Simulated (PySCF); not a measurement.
The multiplicity is imposed and other spin states were not computed.

Cartesian coordinates (Å):
```xyz
9

Au    -0.0968    -0.0061    -0.0532
C      1.9051    -0.5395     0.7715
C      1.6104     0.7582     1.1605
H      1.7210    -1.3922     1.4460
H      2.5358    -0.7406    -0.1104
H      1.9990     1.6237     0.5984
H      1.1842     0.9721     2.1548
C     -1.8295    -0.1140    -1.0054
N     -2.8600    -0.1780    -1.5715
```
Charge 0, multiplicity 1.

Q: Predict the LUMO, dipole moment, HOMO–LUMO gap, HOMO and charge on the central atom (Mulliken) from TPSSh-D3(BJ)/def2-TZVP // PBE-D3(BJ)/def2-SVP (PySCF 2.14.0).

A: 
```
Quantity                                 Result
-------------------------------------  --------
LUMO                                   -2.82 eV
dipole moment                            8.27 D
HOMO–LUMO gap                           4.74 eV
HOMO                                   -7.56 eV
charge on the central atom (Mulliken)    0.25 e
```
